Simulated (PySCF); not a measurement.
These are TPSSh-D3(BJ)/def2-TZVP // r2SCAN-D4/def2-SVP in PySCF values and carry that method's errors. Gas-phase values, no solvent. One relaxed conformer stands for a flexible species; it need not be the lowest. 

Reference species: [Ag(CO)(H)] (neutral, multiplicity 1).

| Quantity | Result |
|---|---|
| HOMO–LUMO gap | 3.46 eV |
| mean distance from the central atom to its bonded neighbours | 1.833 Å |
| charge on the central atom (Mulliken) | -0.04 e |

Changed species: [Ag(CNH)(OH)] (L = CNH, X = OH; the reference has L = CO, X = H).

### Question
Predict the effect on the HOMO–LUMO gap, mean distance from the central atom to its bonded neighbours and charge on the central atom (Mulliken).

### Answer
the HOMO–LUMO gap rises by 0.40 eV, to 3.86 eV; the mean distance from the central atom to its bonded neighbours goes up by 0.121 Å, to 1.954 Å; the charge on the central atom (Mulliken) increases by 0.24 e, to 0.20 e.
